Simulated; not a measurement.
Task: Charge is removed step by step from the 3d down level of Co, starting from [Ar] 3d(up 5, down 2) 4s2. Method: scalar-relativistic Kohn-Sham, PBEsol, spin-polarised, spherical densities, point nucleus; computed with a radial shooting solver on a logarithmic mesh with Libxc functionals. At the starting occupation the eigenvalue is -6.567 eV. Estimate the energy to remove one whole electron from this level, the eigenvalue at the end, and how far E(n) bends from a straight line.

Result: Delta-SCF 13.091 eV; final eigenvalue -20.205 eV; the deviation from the straight line is -1.708 eV at 0.5 electron removed, the largest on the grid computed. Slater's transition state (half an electron removed) gives 12.945 eV. Integrating minus the eigenvalue over the occupation (Janak's theorem) gives 13.091 eV. In this scalar-relativistic scheme the density is built from large components alone, so the theorem holds only approximately. The mean slope of the eigenvalue, de/dn, is 13.6 eV per electron.

Run times: 9 timed runs behind this needed 0.15 to 0.17 s of wall time each (median 0.16 s), on one thread (processor not recorded).
